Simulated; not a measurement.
Program: an electronic-structure code.

Input file:

```yaml
crystal:
  periodic: [false, false, false]
  atoms:
    - { symbol: O, position_ang: [-0.635287, -1.008992, -1.368286] }
    - { symbol: B, position_ang: [-0.955928, -0.378433, -0.243886] }
    - { symbol: As, position_ang: [0.236089, 0.226439, 1.322615] }
    - { symbol: H, position_ang: [0.309366, -1.147539, -1.554994] }
    - { symbol: H, position_ang: [1.431352, 0.691369, 0.470529] }
    - { symbol: H, position_ang: [-0.385594, 1.617156, 1.374022] }
magnetization:
  spin_polarized: true
  initial_magnetization: 1
basis:
  gaussian: { orbitals: def2-SVP }
hamiltonian:
  xc: b3lyp
neb:
  order_check: false
  images: 5
  f_tol: 0.05
  max_iterations: 8
  final_atoms:
    - { symbol: O, position_ang: [0.27789119, -0.22309159, -1.67960978] }
    - { symbol: B, position_ang: [-0.36862117, -0.74070862, -0.75585905] }
    - { symbol: As, position_ang: [0.46489856, 0.14322794, 1.16343322] }
    - { symbol: H, position_ang: [-1.26672761, -1.50332525, -0.5129423] }
    - { symbol: H, position_ang: [1.48827739, 1.07935395, 0.52767455] }
  initial_path: idpp
```

Launched with:

```bash
$ dft run input.yaml --threads 2 --pin off --max-ram 3072MiB --backend cpu --events-out ev --progress --plain --runs-dir out
```

Does this input run?

The program refused the input.

```
Error: invalid value for `neb.final_atoms`: lists 5 atoms but crystal.atoms has 6 — the final endpoint must contain the same atoms in the same order
```

Run time: the B3LYP/def2-SVP path search behind this (6 atoms in its input) lasted 0.03 s of wall time on 2 threads of Intel Xeon Platinum 8488C (Sapphire Rapids). The host was shared, and the program was a development build.
